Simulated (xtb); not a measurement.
Species: CH4Si, SMILES `C[SiH]` (charge 0, multiplicity 3).

### Question
Give a relaxed geometry from GFN2-xTB (xtb).

### Answer
One answer among several that fit: the end point of this relaxation (other conformers can exist; outside a Z-matrix the atoms follow the SMILES, hydrogens last).
Cartesian coordinates (Å) in one orientation:
```xyz
6

C     -0.599     0.038     0.010
Si     1.218     0.594    -0.054
H     -0.833    -0.605    -0.835
H     -0.798    -0.520     0.923
H     -1.272     0.889    -0.018
H      2.285    -0.395    -0.026
```
